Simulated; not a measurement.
`C=C(C)[SiH3]` and `C=C(C)S[SiH3]` differ in one atom or group.

PBE0-D4/def2-TZVP geometries, multiplicity 1. Each molecule was computed in one conformer, which needn't be the lowest.

```tsv
property	`C=C(C)[SiH3]`
HOMO–LUMO gap (PBE/def2-TZVPP) / eV	5.27
HOMO–LUMO gap (ωB97M-V/def2-TZVPP) / eV	11.69
HOMO energy (ωB97M-V/def2-TZVPP) / eV	-9.83
HOMO energy (PBE/def2-TZVPP) / eV	-6.51
HOMO–LUMO gap (B3LYP/def2-TZVPP) / eV	6.94
HOMO energy (PBE0/def2-TZVPP) / eV	-7.60
```

Problem. Give the same properties after the change, and the shifts. (Estimate.)

Solution. The program gave:
```json
{"property": "HOMO–LUMO gap (PBE/def2-TZVPP) / eV", "`C=C(C)S[SiH3]`": "4.47", "shift": "-0.80"}
{"property": "HOMO–LUMO gap (ωB97M-V/def2-TZVPP) / eV", "`C=C(C)S[SiH3]`": "10.83", "shift": "-0.86"}
{"property": "HOMO energy (ωB97M-V/def2-TZVPP) / eV", "`C=C(C)S[SiH3]`": "-9.23", "shift": "0.60"}
{"property": "HOMO energy (PBE/def2-TZVPP) / eV", "`C=C(C)S[SiH3]`": "-5.85", "shift": "0.66"}
{"property": "HOMO–LUMO gap (B3LYP/def2-TZVPP) / eV", "`C=C(C)S[SiH3]`": "6.20", "shift": "-0.74"}
{"property": "HOMO energy (PBE0/def2-TZVPP) / eV", "`C=C(C)S[SiH3]`": "-7.04", "shift": "0.56"}
```

With PBE0 the HOMO rises by 0.56 eV and the LUMO falls by 0.17 eV, so the gap narrows by about 0.73 eV. PBE moves the HOMO by 0.66 eV and ωB97M-V by 0.60 eV.

B3LYP here is the variant with VWN-RPA as its local correlation; programs differ in this.

Positive LUMOs are unbound, so they and the gaps depend on the basis.

Wall times of runs on species here (12 to 13 atoms): PBE0-D4/def2-TZVPP single point (2 runs), 3.7 to 4.5 s each on 2 to 4 threads; B97M-V/def2-TZVPP single point, 9.5 s on 2 threads; PBE0-D4/def2-TZVP relaxation (2 runs), 30 s to 1.7 min each on 2 to 4 threads; PBE0-D4/def2-TZVP vibrational analysis, 3 min on 2 threads. They ran on Arm Neoverse V1 or Intel Xeon Platinum 8375C. The hosts were shared, so the times are rough. The program was a development build.
